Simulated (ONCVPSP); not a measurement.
**Building the ONCV potential for Cd (PBE, scalar-relativistic).**

ONCVPSP 4.0.1 input, shortened (lines: element, Z, core and valence counts, functional; n l f; lmax; l rc ep ncon nbas qcut; lloc lpopt rc5 dvloc0; l nproj debl; icmod fcfact rcfact), PBE, scalar-relativistic:

```
  Cd 48.00    6    4        4      upf
    1    0    2.00
    2    0    2.00
    2    1    6.00
    3    0    2.00
    3    1    6.00
    3    2   10.00
    4    0    2.00
    4    1    6.00
    4    2   10.00
    5    0    1.50
    2
    0    1.30    0.00    5    8   11.00
    1    1.60    0.00    3    6    7.20
    2    1.15    0.00    5    9    8.60
    4    5    0.75    2.00
    0    2    0.70
    1    2    3.30
    2    3    2.50
    3    5.75    1.35
```

All-electron outer shells of the reference configuration (PBE, scalar-relativistic, ld1.x):

```json
{"shell": "3d", "level (eV)": "-397.85", "outermost node (bohr)": "–", "outermost maximum (bohr)": "0.27"}
{"shell": "4s", "level (eV)": "-110.16", "outermost node (bohr)": "0.43", "outermost maximum (bohr)": "0.79"}
{"shell": "4p", "level (eV)": "-71.22", "outermost node (bohr)": "0.43", "outermost maximum (bohr)": "0.84"}
{"shell": "4d", "level (eV)": "-15.95", "outermost node (bohr)": "0.42", "outermost maximum (bohr)": "0.98"}
{"shell": "5s", "level (eV)": "-9.23", "outermost node (bohr)": "1.06", "outermost maximum (bohr)": "2.29"}
```

Task: Is a potential produced?

Result: No. ONCVPSP 4.0.1 stopped with "ERROR pspot: first pseudo wave function has node, program will stop": the optimised pseudo-wave of the first projector has a node, so the radial equation cannot be inverted for a potential. It happened in the s channel.

Run time: the ONCVPSP run behind this lasted 0.21 s of wall time on one thread (processor not recorded).
